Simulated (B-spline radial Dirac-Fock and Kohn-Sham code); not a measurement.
# Photoemission from Fr at 1000 eV, detector at θ = 30°, φ = 0°

System: neutral francium, [Rn] 7s1. The computed values come from a radial atomic solver: Dirac-Hartree-Slater photoionisation with a Latter tail; cross sections with all multipoles, angular parameters from the dipole term and its interference with E2. Thresholds are tabulated edges, those marked * orbital energies of the model. For linearly polarised light dσ/dΩ = σ/(4π) [1 + β P₂(cos θ) + (δ + γ cos²θ) sin θ cos φ], with θ from the polarisation vector and φ the angle between the beam and the projection of the electron momentum on the plane normal to the polarisation. The dipole factor is 1 + βP₂ and the non-dipole term is the rest of the bracket. Open shells are filled statistically over j.

| subshell | threshold (eV) | σ (kb) | β | γ | δ | dipole factor | non-dipole term | dσ/dΩ (kb/sr) |
| --- | --- | --- | --- | --- | --- | --- | --- | --- |
| 4p1/2 | 980.0 | 29.5 | -0.91 | -0.36 | 0.126 | 0.428 | -0.072 | 0.836 |
| 4p3/2 | 810.0 | 148 | 0.32 | 0.01 | 0.133 | 1.200 | +0.070 | 14.9 |
| 4d3/2 | 603.0 | 210 | 0.22 | 0.14 | 0.126 | 1.137 | +0.116 | 21.0 |
| 4d5/2 | 577.0 | 337 | 0.55 | 0.21 | 0.094 | 1.344 | +0.127 | 39.4 |
| 4f5/2 | 268.0 | 584 | 0.80 | 0.00 | 0.039 | 1.501 | +0.019 | 70.6 |
| 4f7/2 | 268.0 | 772 | 0.82 | 0.00 | 0.040 | 1.514 | +0.020 | 94.3 |
| 5s | 234.0 | 15.5 | 1.69 | 0.58 | 0.001 | 2.059 | +0.220 | 2.81 |
| 5p1/2 | 182.0 | 13.0 | 1.21 | 0.52 | 0.014 | 1.754 | +0.201 | 2.02 |
| 5p3/2 | 140.0 | 43.0 | 1.20 | 0.33 | 0.013 | 1.749 | +0.130 | 6.43 |
| 5d3/2 | 68.19* | 41.8 | 0.89 | 0.15 | 0.006 | 1.557 | +0.060 | 5.38 |
| 5d5/2 | 62.89* | 62.7 | 1.13 | 0.12 | 0.004 | 1.707 | +0.048 | 8.75 |
| 6s | 32.16* | 3.10 | 1.73 | 0.54 | 0.001 | 2.080 | +0.203 | 0.563 |
| 6p1/2 | 18.81* | 2.11 | 1.32 | 0.50 | 0.003 | 1.825 | +0.190 | 0.338 |
| 6p3/2 | 13.66* | 5.99 | 1.27 | 0.31 | 0.006 | 1.795 | +0.121 | 0.913 |
| 7s | 3.72* | 0.102 | 1.73 | 0.53 | 0.001 | 2.082 | +0.201 | 0.0185 |
